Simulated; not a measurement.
PBE against PBE0 for [trisilylamine]+. Each level is taken at its own relaxed geometries (where no basis is named, def2-TZVP; DFT functionals carry a dispersion term only where D3 is named).

The structure compared is the lowest at PBE0 among those that both levels reach and that pass the checks made (modes over 15 cm⁻¹, clear bonding, no singlet with degenerate open orbitals and, where defined, T1 under 0.022 for singlets or 0.03 for open shells and <S²> within 0.1 of the pure value). Its geometry at PBE:

```xyz
13

Si     0.2796     1.7180     0.4895
N      0.0005    -0.0002    -0.0002
Si    -1.6582    -0.5480    -0.4674
Si     1.3789    -1.1700    -0.0221
H     -1.0245     2.4220     0.4088
H      0.8480     1.6240     1.8696
H      1.3121     2.2154    -0.4713
H     -2.0366     0.3429    -1.6075
H     -1.5712    -1.9881    -0.8157
H     -2.4995    -0.2510     0.7330
H      0.9551    -2.2617     0.9081
H      1.4209    -1.6683    -1.4316
H      2.5950    -0.4350     0.4066
```
Charge +1, spin multiplicity 2.

| quantity | PBE | r2SCAN | B3LYP (VWN5) | PBE0 |
|---|---|---|---|---|
| mean N–Si bond of the doublet (Å) | 1.808 | 1.804 | 1.820 | [?] |
| mean Si–H bond of the doublet (Å) | 1.492 | 1.479 | 1.475 | [?] |
| highest mode of the doublet (cm⁻¹) | 2237 | 2299 | 2306 | [?] |
| harmonic zero-point energy of the doublet (kcal/mol) | 48.11 | 49.93 | 50.28 | [?] |

### Question
Estimate the withheld PBE0 values from the levels shown.

### Answer

- mean N–Si bond of the doublet (Å), PBE0: 1.811
- mean Si–H bond of the doublet (Å), PBE0: 1.480
- highest mode of the doublet (cm⁻¹), PBE0: 2301
- harmonic zero-point energy of the doublet (kcal/mol), PBE0: 50.06

PBE − PBE0: mean N–Si bond of the doublet (Å) -0.003; mean Si–H bond of the doublet (Å) +0.012; highest mode of the doublet (cm⁻¹) -64; harmonic zero-point energy of the doublet (kcal/mol) -1.94.

Open shells are unrestricted. Only some starts were tried; other isomers or loose complexes may lie lower. Multiplicity 4 is left out (loose pieces at PBE0). Modes are matched by rank, not by symmetry. The multiplicity alone is fixed; the levels may sit in different spatial states. 

PBE0 is itself an approximate functional, so these are differences between two approximations. Differences are taken before rounding.
Like structures have the same bonds, angles within 12° and torsions within 30°; open shells and d-metal species must also agree within 0.045 Å and 12 % in the top mode, and such a diatomic may not be both longer by over 0.015 Å and stiffer by over 3 % at one level, to screen out the grossest mismatches of electronic state.
Bonds are judged by distance (1.2 times the sum of covalent radii, 1.32 for bridging hydrogen, 1.5 where pieces are held stiffly; atoms across a flat four-ring of two O, N, S or halogen bridges, and doubly bridged s-block atoms, are not joined).
